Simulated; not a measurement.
Isoelectronic series with 16 electrons, each ion in its NIST ground configuration. Method: Dirac Kohn-Sham, PBEsol, spin-unpolarised, spherical densities, point nucleus; open shells fill j = l - 1/2 first; computed with a radial shooting solver on a logarithmic mesh with Libxc functionals. Total energies (hartree) and orbital eigenvalues (hartree):

ion    configuration  E (hartree)      3p3/2      3p1/2      3s1/2      2p3/2
S       [Ne] 3s2 3p4   -398.40880   -0.25505   -0.25813   -0.63140   -5.72731
Cr8+    [Ne] 3s2 3p4  -1027.16069   -7.30812   -7.35972   -8.44236  -27.15859
Ge16+   [Ne] 3s2 3p4  -1965.77389  -21.70164  -21.94118  -23.75254  -64.86890
Zr24+   [Ne] 3s2 3p4  -3223.20538  -43.31951  -44.04009  -46.60992  -118.7106
Cd32+   [Ne] 3s2 3p4  -4812.55990  -72.20815  -73.92835  -77.29917  -188.7558
Ba40+   [Ne] 3s2 3p4   -6751.6180  -108.4568  -112.0111  -116.2404  -275.1391
Gd48+   [Ne] 3s2 3p4   -9064.0691  -152.1852  -158.8430  -164.0071  -378.0403
Hg64+   [Ne] 3s2 3p4  -14946.3349  -262.7014  -282.0033  -289.3724  -634.3147
Ra72+   [Ne] 3s2 3p4  -18617.3605  -329.8697  -360.7279  -369.4485  -788.2362
Cm80+   [Ne] 3s2 3p4  -22878.5466  -405.2771  -453.3150  -463.6419  -959.7578
Rf88+   [Ne] 3s2 3p4  -27856.9132  -489.1775  -562.7035  -575.0115  -1149.196

Estimate the row of Hf56+ ([Ne] 3s2 3p4).

Answer. E (hartree) -11781.4653; 3p3/2 -203.5413; 3p1/2 -215.1708; 3s1/2 -221.3704; 2p3/2 -497.6796.

Cost: 12 timed runs behind this took 0.08 to 5.1 s of wall time each (median 0.08 s), on one thread of Arm Neoverse N1. The hosts were shared, so the times are rough.
